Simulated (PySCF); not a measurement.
Ga(H)(Cl)2(NH3) (Cl2GaH4N), SMILES N.[Cl][GaH][Cl] (of its parts, which are bonded in the computed structure), neutral, multiplicity 1.

Geometry optimised at PBE0-D3(BJ)/def2-SVP. The structure was generated by enumeration; whether it is a known compound was not checked.

Two levels are set side by side: TDA-PBE/def2-SVPD (PySCF) and TDA-M06-2X/def2-SVPD (PySCF). Vertical, same geometry. The lowest singlet is HOMO−1→LUMO 100 % with PBE and HOMO→LUMO 85 % with the other functional; states are paired by order. Differences are taken from unrounded values.

```json
[
 {"quantity": "lowest singlet excitation (eV)", "TDA-M06-2X": "7.26"},
 {"quantity": "lowest triplet excitation (TDA) (eV)", "TDA-M06-2X": "6.98"},
 {"quantity": "first bright state (f over 0.05) (eV)", "TDA-M06-2X": "7.59"},
 {"quantity": "its oscillator strength", "TDA-M06-2X": "0.15"}
]
```

Question: What does TDA-PBE give, and how far is it from TDA-M06-2X? (Estimate from the structure and the level; the computed values follow.)

Answer: 
```tsv
quantity	TDA-PBE	TDA-PBE minus TDA-M06-2X
lowest singlet excitation (eV)	5.68	-1.59
lowest triplet excitation (TDA) (eV)	5.60	-1.38
first bright state (f over 0.05) (eV)	6.13	-1.46
its oscillator strength	0.10	-0.05
```

Functionals without exact exchange tend to place singlet excitations lower, as here. Differences between two approximate levels are no errors against the true value.

Rough cost on one machine, each run with all the roots and properties that it gave: TDA-M06-2X against TDA-PBE about 10 times.
